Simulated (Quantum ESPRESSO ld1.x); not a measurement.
The numbers below are computed, except where a source is named.
The aim is neutral francium in [Rn] 7s1. What will ld1.x (Quantum ESPRESSO 7.5) do with this input?

```
 &input
    zed=87.0,
    iswitch=1,
    rel=1,
    dft='PBE',
    config='[Rn] 7s1 7s1',
    verbosity='high',
    prefix='ld1',
    max_out_wfc=37,
    file_charge='ld1.rho',
 /
```

Answer. Refused. The program stops in el_config with "wavefunction 7S found too many times": a shell may stand twice only as spin up and down (lsd = 1) or as its two j (rel = 2, l > 0), within their capacities.

Output (excerpt):

```
     Program LD1 v.7.5 starts

 %%%%%%%%%%%%%%%%%%%%%%%%%%%%%%%%%%%%%%%%%%%%%%%%%%%%%%%%%%%%%%%%%%%%%%%%%%%%%%
     Error in routine el_config (17):
     wavefunction 7S found too many times
 %%%%%%%%%%%%%%%%%%%%%%%%%%%%%%%%%%%%%%%%%%%%%%%%%%%%%%%%%%%%%%%%%%%%%%%%%%%%%%

     stopping ...
```

Run on one thread of a shared host, so times are rough (Intel(R) Xeon(R) Processor @ 2.60GHz): 0.48 s of CPU time, 0.52 s wall.
